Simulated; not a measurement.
Correlation energies from several functionals, in hartree. Species: Mn2+ [Ar] 3d5; Ra2+ [Rn]; Cd [Kr] 4d10 5s2; Am [Rn] 5f7 7s2. All-electron calculation, non-relativistic Kohn-Sham, LDA (Slater exchange, Perdew-Wang correlation), spin-polarised, spherical densities, point nucleus. Program: a radial shooting solver on a logarithmic mesh with Libxc functionals. Every spin shell is full or empty, so the densities are truly spherical. Functionals are evaluated on that one density, not self-consistently.

| functional | Mn2+ | Ra2+ | Cd | Am |
|---|---|---|---|---|
| PW92 | -1.9757 | -9.1253 | -4.5507 | -10.017 |
| Wigner | -1.1260 | -4.6659 | -2.5603 | -5.0438 |
| Chachiyo | -1.9374 | -9.0292 | -4.4895 | -9.9057 |
| PBE | -1.0044 | -5.3940 | -2.5332 | -5.9711 |
| P86 | -1.1353 | -6.0610 | -2.8738 | -6.7017 |
| AM05 | -1.8129 | -8.6123 | -4.2347 | -9.4712 |
| TPSS | -1.0077 | -5.3915 | -2.5359 | -5.9690 |
| r2SCAN | -1.0088 | -5.4390 | -2.5564 | -6.0554 |
| B95 | -1.1908 | -6.7280 | -3.0771 | -7.4564 |

Time and hardware: 4 timed runs behind this took 0.22 to 0.48 s of wall time each, on one thread (processor not recorded).
